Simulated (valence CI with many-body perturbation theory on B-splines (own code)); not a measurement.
Forbidden lines of Cf XLIX

Method: configuration interaction combined with many-body perturbation theory (CI+MBPT): four valence electrons over a frozen Dirac-Fock core [Kr] 4d10, radial functions for each j: 8 s, 8 p, 9 d, 9 f, 6 g, 3 h, 2 i, with the one-electron correlation potential Σ1 (screened to all orders), the two-electron term Σ2, the three-electron term Σ3, Breit, model QED; selected single and double excitations, second order for the rest, scaled by the run's own slope (own B-spline code, finite nucleus).

No measured spectrum was set against this ion. As an estimate, large intervals hold to a few tenths of a per cent, small ones and those within an open d or f shell to about a per cent. Core correlation moves these levels by up to 11000 cm⁻¹, and in measured spectra 5 to 20 % of such shifts remained as error; rates that hang on mixing are uncertain with them. Only levels of the ground parity were solved; by the run's estimate the other parity begins above the list, which can be wrong where configurations are misplaced.

Lines 1 to 50 of 120 in falling wavelength, among levels below 523550 cm⁻¹, chosen from the decays that carry over 1 % of a level's rate. Wavelengths and rates use the calculated energies. Electric multipoles are in the length gauge, E1 and E2 with the static RPA response of the core. Weak lines are less certain than strong ones. Lines between different terms over intervals too small for the method are left out, as are lines whose strength nearly cancels. Where a level lies close to another of its J and parity, the split of strength between their lines is uncertain.

Levels are named by their leading jj configuration (3d3/2^4 stands for four electrons in 3d with j = 3/2), which in mixed levels can hold well under half, so a name can repeat and another be missing. Letters in brackets count levels of one name in rising energy.

| λ vac (Å) | Upper | Lower | Type | A (s⁻¹) | Branch % |
| --- | --- | --- | --- | --- | --- |
| 17030 | (4f5/2^3 4f7/2) J=8 | (4f5/2^3 4f7/2) J=7 | M1 | 1.74e+00 | 100.0 |
| 11020 | (4f5/2^3 4f7/2) J=7 | (4f5/2^3 4f7/2) J=6 [a] | M1 | 1.18e+01 | 100.0 |
| 3537 | (4f5/2^3 4f7/2) J=3 [c] | (4f5/2^3 4f7/2) J=4 [c] | M1 | 3.21e+02 | 2.7 |
| 2526 | (4f5/2^2 4f7/2^2) J=5 [b] | (4f5/2^2 4f7/2^2) J=4 [a] | M1 | 1.03e+03 | 1.5 |
| 2364 | (4f5/2^3 4f7/2) J=6 [a] | (4f5/2^3 4f7/2) J=5 [a] | M1 | 1.76e+03 | 99.9 |
| 2322 | (4f5/2^3 4f7/2) J=2 [c] | (4f5/2^3 4f7/2) J=1 [b] | M1 | 1.39e+03 | 6.7 |
| 2103 | (4f5/2^2 4f7/2^2) J=8 [b] | (4f5/2^2 4f7/2^2) J=7 [a] | M1 | 9.01e+02 | 2.8 |
| 2035 | (4f5/2^4) J=2 | (4f5/2^4) J=4 | E2 | 3.61e-02 | 100.0 |
| 1989 | (4f5/2^3 4f7/2) J=5 [b] | (4f5/2^3 4f7/2) J=6 [a] | M1 | 3.20e+02 | 3.0 |
| 1722 | (4f5/2^3 4f7/2) J=4 [b] | (4f5/2^3 4f7/2) J=3 [b] | M1 | 2.08e+03 | 25.9 |
| 1621 | (4f5/2^3 4f7/2) J=5 [c] | (4f5/2^3 4f7/2) J=4 [b] | M1 | 2.09e+03 | 14.6 |
| 1587 | (4f5/2^3 4f7/2) J=5 [b] | (4f5/2^3 4f7/2) J=4 [a] | M1 | 1.72e+03 | 15.9 |
| 1512 | (4f5/2^3 4f7/2) J=3 [c] | (4f5/2^3 4f7/2) J=4 [b] | M1 | 1.36e+02 | 1.2 |
| 1504 | (4f5/2^3 4f7/2) J=4 [c] | (4f5/2^3 4f7/2) J=5 [b] | M1 | 1.03e+03 | 5.3 |
| 1482 | (4f5/2^3 4f7/2) J=4 [b] | (4f5/2^3 4f7/2) J=3 [a] | M1 | 4.23e+02 | 5.3 |
| 1440 | (4f5/2^3 4f7/2) J=1 [b] | (4f5/2^3 4f7/2) J=2 [b] | M1 | 6.28e+02 | 1.1 |
| 1425 | (4f5/2^2 4f7/2^2) J=3 [b] | (4f5/2^3 4f7/2) J=3 [c] | M1 | 6.29e+02 | 1.1 |
| 1340 | (4f5/2^2 4f7/2^2) J=5 [b] | (4f5/2^3 4f7/2) J=6 [b] | M1 | 9.54e+02 | 1.4 |
| 1185 | (4f5/2^2 4f7/2^2) J=6 [b] | (4f5/2^2 4f7/2^2) J=6 [a] | M1 | 1.46e+03 | 2.7 |
| 1170 | (4f5/2^2 4f7/2^2) J=2 [b] | (4f5/2^3 4f7/2) J=1 [b] | M1 | 1.50e+03 | 1.3 |
| 1107 | (4f5/2^3 4f7/2) J=5 [c] | (4f5/2^3 4f7/2) J=5 [b] | M1 | 6.58e+02 | 4.6 |
| 1091 | (4f5/2^3 4f7/2) J=4 [b] | (4f5/2^3 4f7/2) J=4 [a] | M1 | 5.01e+02 | 6.2 |
| 1080 | (4f5/2^3 4f7/2) J=5 [b] | (4f5/2^3 4f7/2) J=5 [a] | M1 | 1.33e+03 | 12.3 |
| 1042 | (4f5/2^3 4f7/2) J=4 [c] | (4f5/2^3 4f7/2) J=3 [b] | M1 | 1.13e+04 | 58.3 |
| 1016 | (4f5/2^2 4f7/2^2) J=3 [b] | (4f5/2^3 4f7/2) J=4 [c] | M1 | 9.60e+02 | 1.7 |
| 1012 | (4f5/2^2 4f7/2^2) J=0 [a] | (4f5/2^3 4f7/2) J=1 [b] | M1 | 3.59e+03 | 10.4 |
| 971.1 | (4f5/2^4) J=0 | (4f5/2^4) J=2 | E2 | 6.68e+00 | 100.0 |
| 889.0 | (4f5/2^3 4f7/2) J=2 [c] | (4f5/2^3 4f7/2) J=2 [b] | M1 | 5.90e+03 | 28.5 |
| 878.9 | (4f5/2^3 4f7/2) J=3 [c] | (4f5/2^3 4f7/2) J=2 [b] | M1 | 1.15e+03 | 9.7 |
| 864.6 | (4f5/2^2 4f7/2^2) J=4 [b] | (4f5/2^3 4f7/2) J=4 [b] | M1 | 5.42e+03 | 6.5 |
| 860.9 | (4f5/2^2 4f7/2^2) J=5 [a] | (4f5/2^3 4f7/2) J=5 [b] | M1 | 1.66e+04 | 12.5 |
| 851.0 | (4f5/2^3 4f7/2) J=6 [b] | (4f5/2^3 4f7/2) J=7 | M1 | 5.24e+02 | 1.1 |
| 835.9 | (4f5/2^2 4f7/2^2) J=6 [a] | (4f5/2^3 4f7/2) J=6 [a] | M1 | 8.84e+03 | 6.6 |
| 825.0 | (4f5/2^3 4f7/2) J=4 [b] | (4f5/2^3 4f7/2) J=5 [a] | M1 | 5.18e+02 | 6.4 |
| 813.6 | (4f5/2^3 4f7/2) J=2 [c] | (4f5/2^3 4f7/2) J=3 [b] | M1 | 7.02e+02 | 3.4 |
| 805.2 | (4f5/2^3 4f7/2) J=3 [c] | (4f5/2^3 4f7/2) J=3 [b] | M1 | 3.59e+03 | 30.3 |
| 796.1 | (4f5/2^3 4f7/2) J=1 [b] | (4f5/2^4) J=0 | M1 | 5.26e+04 | 89.8 |
| 795.6 | (4f5/2^3 4f7/2) J=1 [a] | (4f5/2^4) J=2 | M1 | 4.09e+04 | 100.0 |
| 790.0 | (4f5/2^3 4f7/2) J=6 [b] | (4f5/2^3 4f7/2) J=6 [a] | M1 | 7.15e+03 | 15.7 |
| 774.9 | (4f5/2^3 4f7/2) J=2 [c] | (4f5/2^3 4f7/2) J=2 [a] | M1 | 2.82e+03 | 13.7 |
| 772.3 | (4f5/2^3 4f7/2) J=4 [c] | (4f5/2^3 4f7/2) J=4 [a] | M1 | 3.67e+03 | 18.9 |
| 767.3 | (4f5/2^3 4f7/2) J=3 [c] | (4f5/2^3 4f7/2) J=2 [a] | M1 | 5.56e+03 | 46.9 |
| 755.6 | (4f5/2^3 4f7/2) J=2 [c] | (4f5/2^3 4f7/2) J=3 [a] | M1 | 2.06e+03 | 10.0 |
| 743.4 | (4f5/2^2 4f7/2^2) J=7 [a] | (4f5/2^3 4f7/2) J=7 | M1 | 3.43e+04 | 37.1 |
| 742.2 | (4f5/2^3 4f7/2) J=5 [a] | (4f5/2^4) J=4 | M1 | 9.13e+04 | 100.0 |
| 733.6 | (4f5/2^2 4f7/2^2) J=3 [b] | (4f5/2^3 4f7/2) J=4 [b] | M1 | 1.76e+04 | 30.7 |
| 723.7 | (4f5/2^2 4f7/2^2) J=2 [a] | (4f5/2^3 4f7/2) J=2 [b] | M1 | 1.57e+03 | 1.1 |
| 717.8 | (4f5/2^3 4f7/2) J=3 [a] | (4f5/2^4) J=2 | M1 | 4.83e+03 | 15.3 |
| 713.5 | (4f5/2^2 4f7/2^2) J=8 [a] | (4f5/2^3 4f7/2) J=8 | M1 | 5.51e+04 | 68.2 |
| 711.3 | (4f5/2^3 4f7/2) J=5 [c] | (4f5/2^3 4f7/2) J=6 [a] | M1 | 1.02e+03 | 7.1 |

Timing: the calculation behind this took 3.6 min (wall time) on one thread of Intel Xeon at 2.3 GHz. The host was shared, so the time is rough.
